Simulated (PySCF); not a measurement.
How methods differ on the interval between two levels of Po³⁺

Po³⁺ [Xe] 4f14 5d10 6s2 6p1 [2P3/2, M_J = 3/2] → Po³⁺ [Xe] 4f14 5d10 6s1 6p2 [4P5/2, M_J = 5/2], as a difference of total energies. Computed with PySCF 2.14 in x2c-TZVPall-2c (11s11p9d3f, 110 functions), with the two-component X2C-1e Hamiltonian. Correlated levels: [Kr] 4d10 4f14 frozen; the 24 highest virtual spinors dropped. "Screened" scales the spin-orbit matrix elements by Boettger's factors to mimic the two-electron term; Breit and QED terms are absent.

```json
{"method": "GHF (screened spin-orbit)", "interval between two levels (cm⁻¹)": "70348"}
{"method": "GMP2 (screened spin-orbit)", "interval between two levels (cm⁻¹)": "82672"}
```

The labels give the starting determinants; with spin-orbit coupling the two ends relaxed to ⟨J²⟩ = 3.76, ⟨L²⟩ = 2.22, ⟨S²⟩ = 0.96 and ⟨J²⟩ = 8.76, ⟨L²⟩ = 3.02, ⟨S²⟩ = 3.37.
